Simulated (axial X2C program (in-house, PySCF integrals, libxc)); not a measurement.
**Levels of BAt⁺ by electron attachment to BAt²⁺ (EOM-EA-CCSD)**

Computed with an axial X2C code built on PySCF integrals: two-component X2C with atomic mean-field Coulomb and Gaunt terms, Gaussian nuclei, basis At dyall-acv3z, B dyall-av3z with contracted cores.

R = 1.936 Å (0.920 times 2.104 Å, the PBE0 minimum at charge 1 for the lowest determinant).

Levels of BAt⁺ obtained by attaching an electron to BAt²⁺:

```
  Ω  binding energy (eV)  above lowest (cm⁻¹)                 attached spinor  one-particle weight
1/2               16.755                    0   48% B pσ, 20% B sσ, 13% At pσ                 0.92
1/2               13.489                26340   65% B pπ, 14% At dπ, 9% At pπ                 0.92
3/2               13.160                28999  48% B pπ, 24% At pπ, 13% At dπ                 0.92
```

Problem. Take the first Ω = 1/2 and Ω = 3/2 rows of π character: how far apart are they, and which lies lower?

Solution. E(3/2) − E(1/2) = 28999 − 26340 = 2659 cm⁻¹ at EOM-EA-CCSD: regular, Ω = 1/2 lower. Splittings at this level can be off by ten to twenty per cent.

This point took 23 s on 1 thread of Arm Neoverse V2 (shared host).

Reference electrons by ω block (each with its −ω partner): 1/2: 25, 3/2: 13, 5/2: 5, 7/2: 1. 18 electrons of BAt²⁺ correlated (inner shells frozen), 84 natural virtual spinors (a truncated set); levels can be off by some tenths of an eV. Roots sought by Ω: (1/2: 5, 3/2: 4, 5/2: 2, 7/2: 1); rows need 60 % one-particle weight and stop where some Ω has no more roots. Missing are any skipped roots, higher Ω and states of a further excitation; these come out far too high here and may in truth be low or lowest. T1 of the reference 0.019 (Lee–Taylor). The reference was not checked to be the lowest state of its species. Number of frozen shells: At 5 s, 4 p, 2 d, 1 f; B 1 s.
